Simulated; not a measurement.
Values are calculated unless marked as measured or tabulated.
Species: Zr I. Configuration: [Kr] 4d2 5s2 (the NIST ground configuration).

Code: a radial shooting solver on a logarithmic mesh with Libxc functionals. Model: scalar-relativistic Kohn-Sham, BLYP, spin-polarised, spherical densities, finite nucleus; open shells are filled with parallel spins first (spin-orbit coupling, left out, can overturn this in heavy ions); Fermi nuclear charge, rms radius 4.2694 fm.

Energy parts (hartree):
total: -3599.01869
kinetic: 3700.66872
electron-nucleus: -8665.54005
Hartree: 1480.27921
exchange-correlation: -114.42656

Orbitals (lengths in bohr, moments of r in powers of bohr; r(max) is where P^2 peaks):
| orbital | occ. | eigenvalue (hartree) | r(max) | <r> |
|---|---|---|---|---|
| 1s down | 1 | -655.1649 | 0.02414 | 0.03707 |
| 1s up | 1 | -655.1648 | 0.02414 | 0.03707 |
| 2s up | 1 | -90.77069 | 0.1370 | 0.1626 |
| 2s down | 1 | -90.76545 | 0.1370 | 0.1626 |
| 2p up | 3 | -80.95598 | 0.1094 | 0.1417 |
| 2p down | 3 | -80.95211 | 0.1094 | 0.1417 |
| 3s up | 1 | -14.85433 | 0.4082 | 0.4587 |
| 3s down | 1 | -14.85131 | 0.4082 | 0.4587 |
| 3p up | 3 | -11.65826 | 0.4022 | 0.4623 |
| 3p down | 3 | -11.65494 | 0.4022 | 0.4623 |
| 3d up | 5 | -6.40990 | 0.3471 | 0.4527 |
| 3d down | 5 | -6.40487 | 0.3472 | 0.4526 |
| 4s up | 1 | -2.00556 | 1.078 | 1.214 |
| 4s down | 1 | -1.97245 | 1.075 | 1.210 |
| 4p up | 3 | -1.19723 | 1.180 | 1.372 |
| 4p down | 3 | -1.15969 | 1.175 | 1.367 |
| 5s up | 1 | -0.16498 | 3.089 | 3.675 |
| 5s down | 1 | -0.14701 | 3.177 | 3.816 |
| 4d up | 2 | -0.13978 | 1.608 | 2.267 |
| 4d down | 0 | -0.10367 | 1.610 | 2.386 |

The highest occupied level is 4d up at -3.804 eV. The spin density at the nucleus is -0.131 e/bohr^3 (1s 0.001, 2s -0.234, 3s 0.157, 4s -1.115, 5s 1.059).

Timing: the run behind this took 0.26 s of wall time on one thread (processor not recorded).
